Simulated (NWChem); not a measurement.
System: AlH5O; SMILES of its parts O.[AlH3]

```xyz
7

Al     0.0000     0.7927     0.0092
H      0.0032     1.2240     1.5440
H      1.3707     0.9124    -0.8179
H     -1.3740     0.9122    -0.8123
O      0.0000    -1.2649     0.0887
H      0.7811    -1.6173    -0.3711
H     -0.7812    -1.6170    -0.3709
```
Atoms are numbered in this order, from 1.

All runs: NWChem. Pople sets run with spherical d functions. Geometry: optimised at B3LYP/6-31G* (spherical d). B3LYP is NWChem's, with the RPA form of VWN correlation. Vertical excitations in the gas phase; the lowest state need not have the same character in each row.

Question: Among these, which level gives the highest value of “lowest excitation, singlet (eV)”?
A) Hartree-Fock/6-31+G*, CIS
B) PBE/6-31+G*, TDA
C) B3LYP/6-31+G*, TDA
D) CAM-B3LYP/6-31+G*, TDA

Answer: A, Hartree-Fock/6-31+G*, CIS. Values: PBE/6-31+G*, TDA 4.56; B3LYP/6-31+G*, TDA 5.18; CAM-B3LYP/6-31+G*, TDA 5.77; Hartree-Fock/6-31+G*, CIS 7.20
